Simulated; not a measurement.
`C[O][SnH]([SH])[Cl]` + H–F → `[F][SnH]([SH])[Cl]` + CH₃OH at 298.15 K and 1 bar (ligand exchange at the Sn–O bond).

Isolated molecules relaxed with PBE0-D4/def2-TZVP; ΔE leaves out vibrations. CBS: MP2 limit from def2 TZ/QZ plus the TZ coupled-cluster correction, frozen cores. This one scheme is used for every species. def2 core potentials past Kr. For Sn outer-core shells are correlated without core-valence functions, which leaves a few kJ/mol of doubt a bond. Each species was taken in one conformer, which may not be the lowest.

```
              species  CCSD(T)/CBS energy (Eh)  H − E (kJ/mol)  S (J/(mol·K))
`C[O][SnH]([SH])[Cl]`              -1187.88866           180.9          407.9
                  H–F               -100.39570            33.5          173.6
 `[F][SnH]([SH])[Cl]`              -1172.67563            70.9          361.0
                CH₃OH               -115.61712           146.3          238.2
```

H − E and S are ideal-gas, rigid-rotor, harmonic terms from PBE0-D4/def2-TZVP, for one conformer and one mirror image of each species. 1 Eh = 2625.50 kJ/mol, R = 8.31446 J/(mol·K).

Question: By hand: ΔE, ΔH, ΔS and ΔG.

Answer: ΔE = (-1172.67563) + (-115.61712) − (-1187.88866) − (-100.39570) = -0.00839 Eh = -22.0 kJ/mol. Δ(H − E) = 70.9 + 146.3 − 180.9 − 33.5 = 2.8, so ΔH = -19.2 kJ/mol. ΔS = 361.0 + 238.2 − 407.9 − 173.6 = 17.7 J/(mol·K). ΔG = -19.2 − 298.15 × (17.7)/1000 = -24.5 kJ/mol.

Question: By hand: the equilibrium constant, and the temperature at which ΔG would vanish if ΔH and ΔS stayed fixed.

Answer: log₁₀ K = −ΔG/(RT ln 10) = 4.3. ΔH and −TΔS have one sign here, so there is no such temperature.

ΔH outweighs TΔS. A doubt of 5 kJ/mol in ΔE shifts log₁₀ K by 0.9 here. Other conformers and mirror images would add mixing entropy, several J/(mol·K) or more a flexible species. Modes under 60 cm⁻¹, often nearly free rotors, make the harmonic entropy too high. These are equilibria of isolated gas molecules and say nothing of rates. Largest T1 diagnostic: 0.013 (customary marks: 0.02 for closed shells, 0.045 for open ones).

Wall times of runs on species here (2 to 10 atoms): PBE0-D4/def2-TZVP relaxation (4 runs), 0.76 to 60 s each; PBE0-D4/def2-TZVP vibrational analysis (4 runs), 1.2 s to 2.4 min each. They ran on 2 to 4 threads of AMD EPYC 7R13 (where recorded). Some hosts were shared with other jobs. The program was a development build.
